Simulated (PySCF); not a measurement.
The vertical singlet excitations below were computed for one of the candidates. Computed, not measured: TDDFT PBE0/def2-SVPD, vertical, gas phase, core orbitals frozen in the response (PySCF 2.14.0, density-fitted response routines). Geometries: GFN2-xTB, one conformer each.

```
state  E (eV)       f  main configurations (H = HOMO, L = LUMO)
   S1    5.78  0.0003                                 H→L (92%)
   S2    5.96   0.028                               H-1→L (96%)
   S3    6.31  0.0003                  H-2→L (77%), H→L+1 (15%)
   S4    6.41  0.0007                  H→L+1 (65%), H-2→L (19%)
   S5    6.57   0.012    H-1→L+1 (72%), H→L+2 (15%), H→L+5 (8%)
   S6    6.71  0.0021                H-3→L (45%), H-1→L+2 (42%)
```

Triplets computed (Tamm–Dancoff): 5.24, 5.54 eV.

Task: Which structure fits?
A. `C=C1C=C1C1CC1`
B. `C=CCC=C1C=C1`
C. `CC#CCC(Cl)(Cl)Cl`
D. `C#CC#CCCC`

Result: C. Its S1, at 5.78 eV, is the highest among the candidates; the nearest of the others has S1 at 4.77 eV. S1 is HOMO→LUMO (92%). Löwdin shares by element: HOMO carbon 88% or more; LUMO chlorine 70%, carbon 23% or more. At the same level the other candidates give, for their lowest levels:
- `C=CCC=C1C=C1`: 4.12 eV (f 0.011); 5.49 eV (f 0.140); 5.76 eV (f 0.002); 5.85 eV (f 0.006); 6.19 eV (f 0.002); T1 3.10 eV; HOMO -5.92, LUMO -0.66 eV
- `C#CC#CCCC`: 4.77 eV (f 0.000); 4.98 eV (f 0.001); 4.98 eV (f 0.000); 6.82 eV (f 0.002); 6.83 eV (f 0.082); T1 3.81 eV; HOMO -7.14, LUMO -0.47 eV
- `C=C1C=C1C1CC1`: 4.51 eV (f 0.052); 5.54 eV (f 0.004); 5.97 eV (f 0.011); 6.09 eV (f 0.000); 6.32 eV (f 0.000); T1 3.41 eV; HOMO -5.73, LUMO -0.17 eV

Conformer computed: `[CH3:1][C:2]#[C:3][CH2:4][C:5]([Cl:6])([Cl:7])[Cl:8]`: C3–C4–C5–Cl6 180°.

Time and hardware: 4 timed runs behind this (TDDFT PBE0/def2-SVPD; inputs of 13 to 15 atoms) took 25 to 66 s of wall time each, on one thread of various Arm Neoverse and Intel Xeon processors (where recorded). Some hosts were shared, so the times are rough.
